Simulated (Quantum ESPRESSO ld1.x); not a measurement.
Values are calculated unless marked as measured or tabulated.
Q: The aim is the radon ion Rn3+ in [Hg] 6p3. This ld1.x (Quantum ESPRESSO 7.5) run was made with `OMP_NUM_THREADS=1 ld1.x < ld1.in > ld1.out`. Can the result be used? Name any fault.

```
 &input
    zed=86.0,
    iswitch=1,
    rel=1,
    lsd=1,
    dft='PW',
    config='[Hg] 6p3',
    confg=1,
    prefix='ld1',
    max_out_wfc=37,
    file_charge='ld1.rho',
 /
```

Output (excerpt):

```
     Program LD1 v.7.5 starts

 %%%%%%%%%%%%%%%%%%%%%%%%%%%%%%%%%%%%%%%%%%%%%%%%%%%%%%%%%%%%%%%%%%%%%%%%%%%%%%
     Error in routine ld1_readin (5010):
     reading input namelist
 %%%%%%%%%%%%%%%%%%%%%%%%%%%%%%%%%%%%%%%%%%%%%%%%%%%%%%%%%%%%%%%%%%%%%%%%%%%%%%

     stopping ...
```

A: No (refused). The line at issue: confg=1. The program stops in ld1_readin with "reading input namelist": the namelist holds a keyword that &input does not know. The sound input gives -23542.124 hartree.
